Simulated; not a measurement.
Harmonic frequencies (cm⁻¹) at PBE0-D4/def2-TZVP from the program: 185, 197, 308, 393, 404, 409, 742, 808, 983, 1013, 2694, 2716.

Each molecule was computed in one conformer, which needn't be the lowest.

(1) Which molecule is it?
A. `CB(Cl)Cl`
B. `SB(S)Br`
C. `C#CBF`
D. `CB(C#N)C#N`

Results:

(1) B.

Wall-clock times of runs on species here: PBE0-D4/def2-TZVP vibrational analysis (4 runs), 37 s to 3.6 min each. They ran on 2 to 4 threads of Arm Neoverse V1 (where recorded). Some shared hosts; development build.
